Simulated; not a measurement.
Species: neutral lithium. Configuration: [He] 2p1 (not the ground configuration). Calculated with a radial shooting solver on a logarithmic mesh with Libxc functionals: scalar-relativistic Kohn-Sham, PBEsol, spin-unpolarised, spherical densities, point nucleus; without spin polarisation the odd electron is poorly described.

Unscreened Slater integrals over Kohn-Sham orbitals (eV). Empty in this configuration: 2s.

\begin{tabular}{lr}
integral & value \\ \hline
F0(2p,2p) & 4.9943 \\
F2(2p,2p) & 2.3398 \\
F0(2p,1s) & 7.0608 \\
G1(2p,1s) & 0.28350 \\
F0(2p,2s) & 5.5270 \\
G1(2p,2s) & 3.4390 \\
F0(1s,1s) & 44.337 \\
F0(1s,2s) & 8.7748 \\
G0(1s,2s) & 0.46778 \\
F0(2s,2s) & 6.2476 \\
\end{tabular}

Derived for the open shells (J is the average intra-shell exchange parameter used in DFT+U). 2p: J = F2/5 = 0.4680 eV.

Timing: the run behind this took 0.04 s of wall time on one thread (processor not recorded).
